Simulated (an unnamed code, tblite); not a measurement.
Cost and result up the ladder for InH2(NMe2) (C₂H₈InN) (12 atoms). The state is a singlet with charge 0. Geometry: B3LYP-D4/def2-SVP.

Cartesian coordinates in Å:
```
In -0.851 -1.712 -0.789
H -1.499 -1.500 -2.373
H -0.777 -3.075 0.265
N -0.001 -0.016 -0.010
C 0.596 0.044 1.305
C 0.046 1.246 -0.711
H 1.663 0.352 1.264
H 0.555 -0.936 1.806
H 0.083 0.776 1.964
H -0.406 1.163 -1.712
H -0.498 2.048 -0.166
H 1.087 1.610 -0.844
```

The unnamed code on 4 threads of Arm Neoverse V2 on a shared host; xTB runs through tblite. Times are rough, summed over both states, and most runs start from the orbitals of an earlier one. PBE0-D4/def2-TZVP serves as the yardstick here, not as an exact answer. The other state is a triplet.

In the def2 sets In takes a core potential; there is no spin–orbit coupling. The xTB rows come from tblite.

xTB has no spin-polarisation term.

```json
{"level": "GFN2-xTB", "functions": "29"}
{"level": "GFN1-xTB", "functions": "37"}
{"level": "PBE-D4/def2-TZVP", "functions": "191", "wall time": "5.5 s"}
{"level": "PBE0-D4/def2-TZVP", "functions": "191", "wall time": "8.5 s"}
{"level": "r2SCAN-D4/def2-TZVP (with forces)", "functions": "191", "wall time": "12 s"}
```

(1) Estimate what each level gives for the vertical triplet (eV).

Results:

(1) 
```
                            level  vertical triplet (eV)  difference from PBE0-D4/def2-TZVP (eV)
                         GFN2-xTB                   3.52                                    0.42
                         GFN1-xTB                   5.42                                    2.32
                 PBE-D4/def2-TZVP                   3.18                                    0.08
                PBE0-D4/def2-TZVP                   3.10                                    0.00
r2SCAN-D4/def2-TZVP (with forces)                   2.96                                   -0.14
```
